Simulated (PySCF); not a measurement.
Inner-shell spinors of the heavy atoms in SMILES OC/C=C\CI, C₄H₇IO

Geometry:
```tsv
atom	x (Å)	y (Å)	z (Å)
O1	-2.050	-0.077	1.628
C2	-1.025	-0.770	0.964
C3	-0.792	-0.211	-0.406
C4	0.361	0.248	-0.914
C5	1.676	0.228	-0.238
I6	2.159	2.189	0.611
H7	-1.761	0.837	1.728
H8	-1.366	-1.816	0.883
H9	-0.090	-0.788	1.556
H10	-1.699	-0.129	-1.016
H11	0.348	0.696	-1.914
H12	1.738	-0.458	0.613
H13	2.506	0.035	-0.928
```

Method: core levels at PBE0/pcJ-1 (dyall-v2z on I), no solvent, finite nuclei, structure from PBE0-D3(BJ)/def2-SVP; PySCF integrals, density fitting.

Spinor energies are not binding energies: they lack relaxation and carry the functional's self-interaction error, while the splittings of deep shells compare well with spectra.

(1) List the spinor energies −ε of I6 between 25 eV and 9 keV with their spin–orbit splittings (spin–orbit X2C-1e with SNSO screening).

(2) What binding energies does ΔSCF with one localised hole give?

Results:

(1) 
```json
{"shell": "2s", "−ε (eV)": "5126.0", "splitting (eV)": ""}
{"shell": "2p1/2", "−ε (eV)": "4805.8", "splitting (eV)": "298.19"}
{"shell": "2p3/2", "−ε (eV)": "4507.6", "splitting (eV)": ""}
{"shell": "3s", "−ε (eV)": "1045.0", "splitting (eV)": ""}
{"shell": "3p1/2", "−ε (eV)": "912.5", "splitting (eV)": "56.70"}
{"shell": "3p3/2", "−ε (eV)": "855.8", "splitting (eV)": ""}
{"shell": "3d3/2", "−ε (eV)": "623.0", "splitting (eV)": "11.76"}
{"shell": "3d5/2", "−ε (eV)": "611.3", "splitting (eV)": ""}
{"shell": "4s", "−ε (eV)": "187.41", "splitting (eV)": ""}
{"shell": "4p1/2", "−ε (eV)": "140.60", "splitting (eV)": "11.09"}
{"shell": "4p3/2", "−ε (eV)": "129.51", "splitting (eV)": ""}
{"shell": "4d3/2", "−ε (eV)": "53.81", "splitting (eV)": "1.76"}
{"shell": "4d5/2", "−ε (eV)": "52.05", "splitting (eV)": ""}
```

(2) 
| atom | line | binding energy (eV) | −ε less binding energy (eV) | partner line (eV) |
| --- | --- | --- | --- | --- |
| I6 | 3d5/2 | 623.44 | -12.18 | 3d3/2 635.21 |

−ε falls short of the binding energy where the functional's self-interaction lifts the orbital by more than relaxation lowers the ion. The partner line adds the orbital splitting. Absolute values are off by a few eV, shifts between compounds are better.

Time and hardware: the PySCF run behind this (13 atoms in its input) took 3.9 min (wall time) on one thread of Arm Neoverse V2, with a peak memory of 1.6 GiB. The host was shared with other jobs.
